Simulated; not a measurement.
Here is a job for the program.
Input:
```yaml
crystal:
  periodic: [false, false, false]
  atoms:
    - {symbol: C, position_ang: [-1.28632769, 0.05918624, 0.01517944]}
    - {symbol: C, position_ang: [0.00059880, 0.00960336, 0.00809238]}
    - {symbol: C, position_ang: [1.28572888, -0.06878959, -0.02327182]}
basis:
  gaussian:
    orbitals: aug-cc-pVDZ
hamiltonian:
  xc: blyp
```

Question: Predict the number of basis functions from BLYP/aug-cc-pVDZ.

Answer: 69

Question: What is the computed total energy (BLYP/aug-cc-pVDZ)?

Answer: -114.0376 Eh
